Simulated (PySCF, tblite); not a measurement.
C₄H₇F₃GeO.
Structure used (GFN2-xTB), in Å, numbered top down from 1:
```
atom  x, y, z in Å
C1     2.011   -0.544   -1.070
C2     1.736    0.363   -0.152
C3     0.504    0.378    0.720
O4    -0.506    1.095    0.059
Ge5   -2.246    1.020    0.144
F6    -2.822   -0.390   -0.691
C7     0.022   -1.018    1.116
F8    -1.006   -0.872    2.003
F9    -0.492   -1.703    0.082
H10    1.383   -1.396   -1.261
H11    2.893   -0.458   -1.682
H12    2.376    1.223   -0.019
H13    0.739    0.882    1.671
H14   -2.844    0.900    1.513
H15   -2.561    2.151   -0.771
H16    0.807   -1.623    1.593
```

Jobs on this species (16 atoms, 98 electrons) with PySCF (density fitting) and tblite. Hardware of each: Intel Xeon 6975P-C, one thread, shared host. Times come from a shared host and carry two figures at best.

| level and settings | work | basis functions | SCF cycles | wall time |
| --- | --- | --- | --- | --- |
| GFN2-xTB | Hessian by finite differences | – | – | – |
| GFN2-xTB | L-BFGS relaxation | – | – | – |
| PBE0/pcSseg-1 | shieldings, charges and field gradients | 212 | ? | ? |

Question: Fill in the missing figures.

Answer: 
- PBE0/pcSseg-1; shieldings, charges and field gradients: 36 s, 12 SCF cycles
